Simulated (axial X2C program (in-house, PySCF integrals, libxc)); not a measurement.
# Curves of EsSH⁺ from open-shell CI on f11 s0

Calculated with an axial X2C code built on PySCF integrals: two-component X2C with atomic mean-field Coulomb and Gaunt terms, basis Es dyall-v3z, S dyall-v3z, H dyall-v3z (cores contracted in-house). Orbitals come from Hartree–Fock averaged over the configuration Es f11 s0; CI then distributes these electrons over the f, s shells of Es.

Scan along the Es–S bond with SH moving as one mass, its bond held at 1.340 Å; masses Es 252.083 u, S 31.972 u, H 1.008 u. Energies in cm⁻¹ from the lowest point; levels are followed by energy order within each Ω. Lowest level at 2.472 Å: 100% f11.

| R (Å) | (1)Ω=5/2 | (1)Ω=7/2 | (1)Ω=3/2 | (1)Ω=1/2 | (1)Ω=9/2 |
| --- | --- | --- | --- | --- | --- |
| 2.299 | 2033 | 2007 | 2127 | 2203 | 2115 |
| 2.385 | 485 | 485 | 537 | 582 | 587 |
| 2.472 | 0 | 19 | 24 | 50 | 116 |
| 2.571 | 426 | 459 | 430 | 440 | 550 |
| 2.670 | 1594 | 1634 | 1585 | 1586 | 1721 |
| 2.781 | 3496 | 3540 | 3479 | 3474 | 3622 |
| 2.917 | 6346 | 6391 | 6323 | 6314 | 6465 |

Fit the curves (1)Ω=5/2, (1)Ω=7/2, (1)Ω=3/2, (1)Ω=1/2, (1)Ω=9/2 near their minima.

From the open-shell CI curves, Te from the lowest:

```
   level  Te (cm⁻¹)  Re (Å)  ωe (cm⁻¹)
(1)Ω=5/2          0   2.476      349.2
(1)Ω=7/2         20   2.474      348.7
(1)Ω=3/2         23   2.478      349.7
(1)Ω=1/2         47   2.480      350.1
(1)Ω=9/2        117   2.475      348.5
```

Without dynamic correlation distances can be off by several hundredths of an Å (long for ionic bonds, short for multiple bonds) and the wavenumbers are rough.

The 5 lowest curves are shown; the next is (1)Ω=11/2, from 286 cm⁻¹.

There is no dynamic correlation: spin–orbit spacings and, for f shells, spacings inside one term are the most reliable numbers, splittings between terms come out too wide, and energies between configurations are not reliable, so the lowest level need not be the ground state of the molecule. At most 4 roots were kept for each Ω > 0 (twice that for Ω = 0) within 2.2 eV of the lowest, so higher up levels can be missing between those listed; levels with Ω > 0 are doubly degenerate and listed once, Ω = 0 levels singly. States that fill the shells left empty in the average are placed too high. The molecule was held linear; bending was not examined. Hydrosulfides and their kin are strongly bent in nature, so this linear model does not describe the real molecule.

Time and hardware: 9 timed runs behind this (inputs of 3 atoms) took 2.3 to 41 s of wall time each (median 2.9 s), on one thread of Intel Xeon 6975P-C (Granite Rapids). The hosts were shared with other jobs, which can slow a run.
